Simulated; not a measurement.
Lr II, configuration [Rn] 5f14 7s2 (the NIST ground configuration). Calculated with a radial shooting solver on a logarithmic mesh with Libxc functionals: scalar-relativistic Kohn-Sham, PBEsol, spin-polarised, spherical densities, finite nucleus; Fermi nuclear charge, rms radius 5.95 fm (estimated from 0.836 A^(1/3) + 0.57 fm).

Normalised radial functions P(r) = r R(r), r in bohr:

```
   r/bohr * 6s, o 5f, + 7s (the largest magnitude, 1.12, reaches the edge; | marks zero, & curves that meet)
 0.002772                             o+  *
 0.003787                             o+  *
 0.005215                             o+  *
 0.007124                             o+ *
 0.009811                             &*
   0.0134                            *&
  0.01831                          * +o
  0.02522                        *  + o
  0.03445                        *  + o
  0.04744                           *+|o
  0.06481                             |+ o*
  0.08925                             |  +  o *
   0.1219                             |+ *      o
   0.1666                      *    + |             o
   0.2294                   *      +  |            o
   0.3134                             |+ * o
   0.4316                   o         |    +         *
   0.5896      o                      |+  *
    0.812   o      *            +     |
    1.109  *     o              +     |
    1.515           *    o            |  +
    2.087                      *o     |            +
    2.851                           o*|               +
    3.926                            o*           +
    5.364                             &    +
    7.387                             &+
    10.09                             &
```

6s: eigenvalue -78.777 eV, 5 radial nodes at r = 0.0123, 0.0524, 0.135, 0.295, 0.625 bohr, <r> = 1.17 bohr, 90 % of the charge inside 1.67 bohr. 5f: eigenvalue -19.809 eV, 1 radial node at r = 0.350 bohr, <r> = 0.990 bohr, 90 % of the charge inside 1.57 bohr. 7s: eigenvalue -11.490 eV, 6 radial nodes at r = 0.0123, 0.0523, 0.135, 0.293, 0.609, 1.40 bohr, <r> = 3.17 bohr, 90 % of the charge inside 4.59 bohr.

The calculation behind this took 0.41 s on one thread (processor not recorded).
